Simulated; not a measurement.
## An elementary step

Start structure (C4H12AlBClF, singlet), relaxed at PBE0-D4/def2-TZVP:

Al1  (-1.033, -0.723, -0.482)
C2  (-1.884, -1.912, 0.795)
C3  (-1.148, -0.817, -2.418)
Cl4  (-1.055, 1.425, 0.245)
B5  (0.976, 0.853, 0.514)
F6  (0.758, -0.552, -0.013)
C7  (1.815, 1.697, -0.504)
C8  (1.229, 0.827, 2.059)
H9  (-1.620, -2.958, 0.609)
H10  (-2.974, -1.843, 0.733)
H11  (-1.601, -1.677, 1.825)
H12  (-0.842, -1.800, -2.791)
H13  (-0.517, -0.067, -2.903)
H14  (-2.174, -0.651, -2.761)
H15  (1.462, 1.608, -1.534)
H16  (2.859, 1.363, -0.479)
H17  (1.810, 2.756, -0.236)
H18  (2.235, 0.438, 2.256)
H19  (1.185, 1.833, 2.483)
H20  (0.519, 0.199, 2.602)
(Å)

The step: C₄H₁₂AlBClF ([CH3][B]1([CH3])[F][Al]([CH3])([CH3])[Cl]1) → C₄H₁₂AlBClF ([CH3][B]1([CH3])[CH3][Al]([CH3])([Cl])[F]1); bonds formed: C2–B5; bonds broken: Cl4–B5; bonds weakened to dative contacts: Al1–C2, B5–F6. Computed with an electronic-structure code (basis: def2-TZVPP and def2-QZVPP); correlated methods freeze the cores. Extrapolation: Hartree–Fock as exp(−7.88 √X), correlation as X^−2.97. Energies below are by CCSD(T) at an estimated basis limit (MP2 extrapolated from triple and quadruple zeta, plus CCSD(T) − MP2 in triple zeta).

What are the electronic barrier and the energy of the step, from the start structure to the end structure? (Judge from chemistry; the value comes from the calculation.)

Computed: Barrier 30.6 kJ/mol; step energy -4.6 kJ/mol (downhill); reverse barrier, their difference, 35.2 kJ/mol. Barrier and step energy count from the start structure, the reverse barrier from the end structure.

The saddle point: One imaginary mode of 222i cm⁻¹.
```csv
pair,start (Å),saddle (Å),end (Å)
C2–B5,3.99,2.35,1.68
Al1–C2,1.94,2.00,2.19
Cl4–B5,2.13,3.98,3.98
B5–F6,1.52,1.45,1.74
```

Zero-point energy (harmonic, PBE0-D4): ZPE is 405.1 kJ/mol at the start and 405.1 kJ/mol at the saddle, so the barrier goes from 30.6 to 30.6 kJ/mol.

The T1 diagnostic stays at or below 0.011.

Ligand swaps between two centres remove the fluorinated layer in thermal atomic layer etching, and scramble precursors in the gas phase.

Labels in which every atom is bracketed show which atoms are joined, not bond orders.

For scale, one of the runs: CCSD(T)/def2-TZVPP, 438 basis functions, launched by `dft run in.yaml --threads 4 --pin off --events-out ev --progress --plain --max-ram 41984MiB --backend cuda --devices 0, --max-vram 37GiB`. The run took 34 s on 4 CPU threads of an AMD EPYC 7R13 and a share of one NVIDIA H100 (shared host), with 1 GiB of host memory at its peak.
